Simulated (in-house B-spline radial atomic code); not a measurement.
Two electrons outside the [Rn] 5f14 core: the lawrencium ion Lr⁺

Computed with a B-spline radial code for spherical atoms: configuration interaction (CI) of the two valence electrons in the field of the frozen Dirac-Fock core, alone and with many-body perturbation theory for the core (screened one- and two-electron correlation potentials), Breit and QED terms; no-pair Dirac Hamiltonian, finite nucleus. Labels give the configuration (outer n counted up each series) and the leading LS term, or the jj pair where no LS term holds 70 %.

The lowest nd levels tend to come out too strongly bound in this method, by some 0.05 to 0.2 eV for each d electron where measurements exist, which shifts their lines and rates.

An outer d¹⁰ or f¹⁴ shell is a soft core near neutrality, so levels are a few per cent off.

Command:
```bash
python run_mb.py task.json out
```
Settings (nuclear radius in fm, box in bohr, cutoff in hartree):
```
basis_form          3
Z                   103
core_configuration  [Rn] 5f14
rms_radius          5.94651
mass_number         266
speed_of_light      137.036
box_radius          30.0
lmax                6
intervals           65
virtual_cutoff      21218.0
```

Cost of the run: 4.1 min on 1 thread of Arm Neoverse N1, on a shared host.

Excitation energies (cm⁻¹):

```csv
level,purity of the LS term,CI alone,CI + MBPT + Breit + QED,Landé g of the LS mixture
7s2 1S0,0.999,0,0,-
6d7s 3D1,1.0,?,?,?
6d7s 3D2,0.903,24084,20846,1.15
6d7s 3D3,1.0,26096,24421,1.33
6d7s 1D2,0.9,29907,28746,1.02
7s7p 3P°0,1.0,?,?,?
7s7p 3P°1,0.86,27306,31405,1.43
7s7p 3P°2,0.998,37103,42762,1.50
6d2 3F2,0.93,50769,44452,0.69
7s7p 1P°1,0.812,44290,47533,1.06
6d2 3F3,0.997,52632,47672,1.08
6d2 3P0,0.863,52755,50041,-
```

**Question.** Where does 6d7s 3D1 lie?

**Answer.** 23452 cm⁻¹ in CI alone and 19864 cm⁻¹ with all corrections; g = 0.50.

**Question.** Where does 7s7p 3P°0 lie?

**Answer.** 24709 cm⁻¹ in CI alone and 28995 cm⁻¹ with all corrections.

**Question.** What is the first ionisation energy?

**Answer.** 14.46 eV to the 7s1/2 state of the next ion (13.681 eV from CI alone). NIST lists 14.54 ± 0.04 eV (tabulated theory).

Some electric-dipole lines (reduced elements in atomic units, length form; vacuum wavelengths from the computed energies):

| upper | lower | D bare (size) | D with core polarisation (size) | λ (nm) | A (s⁻¹) |
| --- | --- | --- | --- | --- | --- |
| 7s7p 3P°1 | 7s2 1S0 | 1.57 | 1.34 | 318.43 | 3.8e+07 |
| 7s7p 3P°1 | 6d7s 3D2 | 2.7 | 2.34 | 947.08 | 4.4e+06 |
| 7s7p 3P°2 | 6d7s 3D2 | 1.54 | 1.39 | 456.29 | 8.3e+06 |
| 7s7p 1P°1 | 7s2 1S0 | 3.73 | 3.31 | 210.38 | 8e+08 |
| 7s7p 1P°1 | 6d7s 3D2 | 1.21 | 1.08 | 374.7 | 1.5e+07 |

Weak lines are less accurate than strong ones.
